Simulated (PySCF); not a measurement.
Spinor energies of Fr⁶⁰⁺ (francium, charge +60)

Start: [Ar] 3d9; 3d3/2 filled at m_j = -3/2, -1/2, +1/2, +3/2; 3d5/2 filled at m_j = -3/2, -1/2, +1/2, +3/2, +5/2. Calculated with PySCF 2.14 in an even-tempered Gaussian basis (15 s from 19 bohr⁻², ratio 2.8; 13 p from 24 bohr⁻², ratio 2.8; 8 d from 24 bohr⁻², ratio 2.8; 3 f from 88 bohr⁻², ratio 3): generalised Hartree-Fock with the X2C-1e Hamiltonian and a Gaussian nucleus; one run each with spin-orbit coupling (SO) switched off, then screened by Boettger's factors.

| spinor shell | electrons | ε, spin-free (eV) | ε, screened SO (eV) | weight of nominal j (screened SO) | rms radius, screened SO (bohr) |
| --- | --- | --- | --- | --- | --- |
| 1s1/2 | 2 | -105548.3 | -105494.3 | 1.000 | 0.0166 |
| 2s1/2 | 2 | -22491.1 | -22474.1 | 1.000 | 0.0670 |
| 2p1/2 | 2 | -19629.3 | -21771.0 | 1.000 | 0.0564 |
| 2p3/2 | 4 | -19629.3 | -18834.9 | 1.000 | 0.0652 |
| 3s1/2 | 2 | -8164.8 | -8159.9 | 1.000 | 0.168 |
| 3p1/2 | 2 | -7334.0 | -7857.6 | 1.000 | 0.159 |
| 3d3/2 | 4 | -6591.9 | -6681.9 | 0.999 | 0.151 |
| 3d5/2 | 5 | -6591.9 | -6529.6 | 0.999 | 0.155 |

(1) Where does 3p3/2 lie, and what is the 3p spin-orbit splitting (screened SO)?

```tsv
quantity	spin-free	screened SO
E (hartree)	-21077.43364	-21134.16938
M_J	5/2	5/2
⟨J²⟩	8.750	8.750
⟨L²⟩	6.000	6.128
⟨S²⟩	0.750	0.878
```

Each row is a mean over spinors that exchange with the open shell spreads, by up to 32.527 eV (3p3/2).

Breit and QED terms are absent; they matter most for the inner s and p1/2 levels.

Densities and radii are taken from the X2C orbitals without a picture-change correction, which distorts them close to the nucleus.

Without spin-orbit coupling the j labels of p, d and f shells carry no meaning; the spin-free column gives the mean over the occupied spinors of each nl shell.

## Answers

(1) At -7134.8 eV, 722.77 eV above 3p1/2.

Cost: of two timed runs behind this, the shorter took 5.5 s of wall time and the longer 6.4 s, on one thread of Arm Neoverse N1. The hosts were shared with other jobs, which can slow a run. Work shared with other runs, such as the integrals, isn't counted.
